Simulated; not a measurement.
Results of a calculation; reference values are marked as such.
Ta+, 72 electrons, occupied as [Xe] 4f14 5d3 6s1.

Level of theory: scalar-relativistic Kohn-Sham, PBE, spin-unpolarised, spherical densities, point nucleus (a radial shooting solver on a logarithmic mesh with Libxc functionals).

Energy parts (hartree):
total: -15604.2482
kinetic: 17147.8156
electron-nucleus: -38522.3281
Hartree: 6085.1751
exchange-correlation: -314.9107

Orbitals (lengths in bohr, moments of r in powers of bohr; r(90%) holds 90 % of the orbital's charge):
orbital  occ.  eigenvalue (hartree)  r(90%)       <r^4>
1s          2             -2476.147  0.0339   6.200e-07
2s          2             -425.6424   0.122  0.00009378
2p          6             -373.0032   0.115  0.00007326
3s          2             -97.71190   0.300    0.003462
3p          6             -82.05808   0.306    0.003713
3d         10             -63.80522   0.288    0.002875
4s          2             -20.13295   0.659     0.08196
4p          6             -14.99895   0.709      0.1093
4d         10              -8.43026   0.785      0.1632
4f         14              -1.17255    1.07      0.6874
5s          2              -2.94752    1.58       2.747
5p          6              -1.71334    1.90       5.623
5d          3              -0.38537    3.35       55.07
6s          1              -0.42703    4.48       172.7

The highest occupied level is 5d at -10.487 eV. The density falls to 0.001 e/bohr^3 at r = 4.38 bohr.

Time and hardware: the run behind this took 0.19 s on one thread (processor not recorded).
